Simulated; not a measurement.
Values are calculated unless marked as measured or tabulated.
All-electron atom: Th13+ in [Kr] 4d10 4f14 5s1 5p6 5d10 (not the ground configuration).

Code: a radial shooting solver on a logarithmic mesh with Libxc functionals. Model: scalar-relativistic Kohn-Sham, PBEsol, spin-polarised, spherical densities, finite nucleus; open shells are filled with parallel spins first (spin-orbit coupling, left out, can overturn this in heavy ions); Fermi nuclear charge, rms radius 5.7848 fm.

Energy parts (eV):
part                       energy
total                  -717672.84
kinetic                 835604.66
electron-nucleus      -1793433.68
Hartree                 252115.80
exchange-correlation    -11959.62

Orbitals (lengths in bohr, moments of r in powers of bohr; r(90%) holds 90 % of the orbital's charge):
orbital  occ.  eigenvalue (eV)  r(90%)  <1/r>
1s up       1        -110086.0  0.0261  117.9
1s down     1        -110085.7  0.0261  117.9
2s up       1        -20585.87  0.0925  27.77
2s down     1        -20585.64  0.0925  27.77
2p up       3        -17276.67  0.0897  23.48
2p down     3        -17276.46  0.0897  23.48
3s up       1        -5313.772   0.224  10.26
3s down     1        -5313.555   0.224  10.26
3p up       3        -4389.179   0.234  9.044
3p down     3        -4388.960   0.234  9.044
3d up       5        -3556.394   0.220  8.414
3d down     5        -3556.178   0.220  8.414
4s up       1        -1487.865   0.474  4.472
4s down     1        -1487.519   0.474  4.472
4p up       3        -1185.039   0.514  3.957
4p down     3        -1184.653   0.514  3.958
4d up       5        -870.0851   0.548  3.576
4d down     5        -869.6323   0.547  3.577
4f up       7        -532.9346   0.572  3.232
4f down     7        -532.4405   0.572  3.234
5s up       1        -479.6599   0.970  2.024
5s down     0        -478.3034   0.971  2.022
5p up       3        -384.7922    1.09  1.768
5p down     3        -383.6008    1.09  1.765
5d up       5        -280.6702    1.26  1.502
5d down     5        -279.7574    1.27  1.497

The highest occupied level is 5d down at -279.76 eV. The configuration is held as typed, so some empty levels lie below it. The electron density at the nucleus is 5.712e+06 e/bohr^3 (large components only). Summed over all electrons, <r^2> = 18.62 bohr^2, which gives a Langevin (diamagnetic) susceptibility term of -14.7 x 10^-6 cm^3/mol.

Run time: the run behind this took 0.21 s on one thread (processor not recorded).
